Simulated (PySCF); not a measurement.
Choosing a molecule for a target property.

Species are written as SMILES; each is one conformer at its optimised geometry, gas phase, non-relativistic unless stated. Electronic properties by PySCF.

Dipoles, sizes and rotational constants follow the conformer. The torsions of the flexible species, by atom-mapped SMILES:
- `[CH3:1][CH2:2][P@H+:3]([CH3:4])[c:5]1[cH:6][cH:7][n:8][cH:9][cH:10]1`: C1–C2–P3–C4 -176°, C2–P3–C5–C6 -115°
- `[CH3:1][Si@@H:2]1[CH2:3][SiH2:4][C@@H:5]1[CH:6]([F:7])[F:8]`: Si4–C5–C6–F7 -167°
- `[CH3:1][S:2][Si@@H:3]([F:4])[C@@H:5]([F:6])[SiH2:7][CH2:8][SiH3:9]`: C1–S2–Si3–F4 44°, S2–Si3–C5–F6 158°, Si3–C5–Si7–C8 176°, C5–Si7–C8–Si9 -69°
- `[O:1]=[C:2]([OH:3])[c:4]1[cH:5][cH:6][cH:7][s:8]1`: O1–C2–C4–C5 0°, H–O3–C2–O1 0°
- `[CH3:1][CH:2]([CH3:3])[S:4]([CH3:5])(=[O:6])=[O:7]`: C1–C2–S4–C5 177°
- `[CH3:1][Si:2]([SiH3:3])([SiH3:4])[SiH2:5][O:6][CH:7]=[O:8]`: C1–Si2–Si5–O6 180°, Si2–Si5–O6–C7 179°, Si5–O6–C7–O8 0°

(1) Wanted: smallest rotational constant above 1.4 GHz (GFN2-xTB) and HOMO–LUMO gap above 7.6 eV (PBE0/pcSseg-1), at GFN2-xTB geometries. Which candidate meets both?
A. `CC[P@H+](C)c1ccncc1`
B. `S(=O)(C)(=O)C(C)C`
C. `O=C(O)c1cccs1`
D. `C[Si]([SiH3])([SiH3])[SiH2]OC=O`
E. `C[Si@@H]1C[SiH2][C@@H]1C(F)F`
F. `CS[Si@H]([C@H]([SiH2]C[SiH3])F)F`

Results:

(1) B. Computed values:
```
                         species  smallest rotational constant  HOMO–LUMO gap
CS[Si@H]([C@H]([SiH2]C[SiH3])F)F                     0.354 GHz        7.26 eV
 C[Si]([SiH3])([SiH3])[SiH2]OC=O                     0.519 GHz        7.12 eV
             CC[P@H+](C)c1ccncc1                     0.668 GHz        5.53 eV
    C[Si@@H]1C[SiH2][C@@H]1C(F)F                     0.930 GHz        7.97 eV
                   O=C(O)c1cccs1                     1.047 GHz        5.71 eV
               S(=O)(C)(=O)C(C)C                     1.663 GHz        9.03 eV
```

Cost: 6 timed runs behind this (PBE0/pcSseg-1 NMR shielding; inputs of 12 to 23 atoms) took 20 s to 2.3 min of wall time each (median 61 s), on one thread of various Arm Neoverse processors (where recorded). Some hosts were shared with other jobs.
